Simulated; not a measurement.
The numbers below are computed, except where a source is named.
All-electron atom: the thallium ion Tl3+ in [Xe] 4f14 5d9 6p1 (not the ground configuration). Code: a radial shooting solver on a logarithmic mesh with Libxc functionals. Model: scalar-relativistic Kohn-Sham, PBEsol, spin-polarised, spherical densities, finite nucleus; open shells are filled with parallel spins first (spin-orbit coupling, left out, can overturn this in heavy ions); Fermi nuclear charge, rms radius 5.4759 fm.

Radial electron density D(r) = 4 pi r^2 rho(r):

| r (bohr) | D(r) (e/bohr) | spin D(r) |
|---|---|---|
| 0.001318 | 17.30 | -0.0000375 |
| 0.001786 | 26.18 | -0.0000532 |
| 0.002402 | 38.16 | -0.0000683 |
| 0.003255 | 54.18 | -0.0000724 |
| 0.004412 | 73.22 | -0.0000329 |
| 0.005931 | 92.19 | 0.000120 |
| 0.008039 | 107.4 | 0.000558 |
| 0.01089 | 113.0 | 0.00159 |
| 0.01465 | 107.8 | 0.00363 |
| 0.01985 | 100.3 | 0.00733 |
| 0.0269 | 107.2 | 0.0129 |
| 0.03617 | 132.9 | 0.0203 |
| 0.04902 | 152.9 | 0.0332 |
| 0.06644 | 138.1 | 0.0621 |
| 0.08932 | 119.4 | 0.107 |
| 0.1211 | 136.7 | 0.111 |
| 0.1641 | 133.4 | 0.0218 |
| 0.2206 | 88.20 | 0.0291 |
| 0.2989 | 86.44 | 0.236 |
| 0.4019 | 90.79 | 0.172 |
| 0.5447 | 51.36 | 0.00851 |
| 0.7382 | 27.56 | 0.490 |
| 0.9925 | 21.30 | 0.947 |
| 1.345 | 11.62 | 0.850 |
| 1.823 | 4.110 | 0.747 |
| 2.451 | 1.248 | 0.620 |
| 3.322 | 0.3255 | 0.273 |
| 4.502 | 0.04735 | 0.0460 |
| 6.053 | 0.002399 | 0.00239 |

D(r) has 4 maxima, at r = 0.0108, 0.0502, 0.140, 0.359 bohr, and minima at 0.0210, 0.0900, 0.255 bohr, inside which lie 1.88, 11.01, 29.97 electrons.

The run behind this took 0.34 s of wall time on one thread (processor not recorded).
